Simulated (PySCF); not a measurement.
Ranking problems on computed properties.

All species are isolated and taken at one optimised geometry, non-relativistic unless stated; the electronic structure was computed with PySCF and density fitting.

The conformers computed, where there is a choice (atom-mapped SMILES and torsion angles):
- `[CH3:1][O:2][c:3]1[p:4][cH:5][p:6][c:7]([Cl:8])[p:9]1`: C1–O2–C3–P4 0°
- `[CH3:1][SiH2:2][CH2:3][CH2:4][CH:5]=[O:6]`: C1–Si2–C3–C4 180°, Si2–C3–C4–C5 180°, C3–C4–C5–O6 -126°
- `[O:1]=[CH:2][c:3]1[cH:4][c:5]([Cl:6])[p:7][cH:8][p:9]1`: O1–C2–C3–C4 0°
- `[CH3:1][S:2](=[O:3])(=[O:4])[c:5]1[cH:6][cH:7][s:8][cH:9]1`: C1–S2–C5–C6 -81°
- `[CH3:1][NH:2][P:3]([CH3:4])[CH:5]1[CH2:6][CH2:7]1`: C1–N2–P3–C4 175°, N2–P3–C5–C6 180°

The conformers of `C[C@@H]1CCO[SiH2]1` and `O[SiH]1CCCC1` aren't listed.

Question: Rank by lowest triplet excitation (Tamm–Dancoff), highest first (TDA B3LYP/def2-SVPD at GFN2-xTB geometries).
A. `C[C@@H]1CCO[SiH2]1`
B. `COc1pcpc(Cl)p1`
C. `C[SiH2]CCC=O`
D. `Cc1ccccc1F`
E. `Cn1cc(Cl)nn1`
F. `O[SiH]1CCCC1`

Answer: A (6.38 eV), F (6.26 eV), E (4.43 eV), D (4.18 eV), C (3.67 eV), B (2.45 eV).

By how much do the two ends of that ranking differ?

By 3.93 eV, between `C[C@@H]1CCO[SiH2]1` and `COc1pcpc(Cl)p1`.

Question: Rank by electronic spatial extent ⟨r²⟩ about the centre of nuclear charge, highest first (B3LYP/def2-SVPD at GFN2-xTB geometries).
A. `O=Cc1cc(Cl)pcp1`
B. `p1c(Cl)pc(pc1)OC`
C. `C[SiH2]CCC=O`
D. `Cn1cc(Cl)nn1`
E. `CC1=CC=CC=C1F`

Answer: B (2281 bohr²), A (1939 bohr²), C (1251 bohr²), D (950 bohr²), E (879 bohr²).

Give the two extremes of that set in Å².

`Cc1ccccc1F`: 246 Å²; `COc1pcpc(Cl)p1`: 639 Å².

Question: Rank by HOMO energy, highest first (B3LYP/def2-SVPD at GFN2-xTB geometries).
A. `C[C@@H]1CCO[SiH2]1`
B. `Cc1c(F)cccc1`
C. `COc1pcpc(Cl)p1`
D. `O=Cc1cc(Cl)pcp1`
E. `CN1C=C(Cl)N=N1`

Answer: C (-6.72 eV), B (-6.87 eV), E (-7.21 eV), D (-7.43 eV), A (-7.57 eV).

Question: Rank by smallest rotational constant, lowest first (GFN2-xTB).
A. `Cn1cc(Cl)nn1`
B. `CS(=O)(=O)c1ccsc1`
C. `O=Cc1cc(Cl)pcp1`
D. `COc1pcpc(p1)Cl`
E. `CNP(C)C1CC1`
F. `C[SiH2]CCC=O`
G. `Cc1ccccc1F`

Answer: D (0.446 GHz), C (0.515 GHz), B (0.707 GHz), F (0.916 GHz), A (1.152 GHz), E (1.222 GHz), G (1.327 GHz).

Give the two extremes of that set in cm⁻¹.

`COc1pcpc(Cl)p1`: 0.0149 cm⁻¹; `Cc1ccccc1F`: 0.0442 cm⁻¹.

Question: Rank by HOMO–LUMO gap, highest first (B3LYP/def2-SVPD at GFN2-xTB geometries).
A. `COc1pcpc(Cl)p1`
B. `O[SiH]1CCCC1`
C. `C[C@@H]1CCO[SiH2]1`
D. `C(C=O)C[SiH2]C`
E. `Cc1ccccc1F`
F. `Cn1cc(Cl)nn1`

Answer: C (7.69 eV), B (7.38 eV), F (6.47 eV), E (6.31 eV), D (6.09 eV), A (3.93 eV).

Question: Rank by lowest singlet excitation, highest first (TDDFT B3LYP/def2-SVPD at GFN2-xTB geometries).
A. `C[SiH2]CCC=O`
B. `O=Cc1cc(Cl)pcp1`
C. `C1CCC[SiH]1O`
D. `CC1=CC=CC=C1F`

Answer: C (6.41 eV), D (5.35 eV), A (4.26 eV), B (3.06 eV).

Give the two extremes of that set as wavelengths.

`O=Cc1cc(Cl)pcp1`: 405 nm; `O[SiH]1CCCC1`: 193 nm.

Run times: 9 timed runs behind this (inputs of 11 to 19 atoms) took 13 to 62 s of wall time each (median 36 s), on one thread of various AMD EPYC, Arm Neoverse and Intel Xeon processors (where recorded). Some hosts were shared with other jobs.
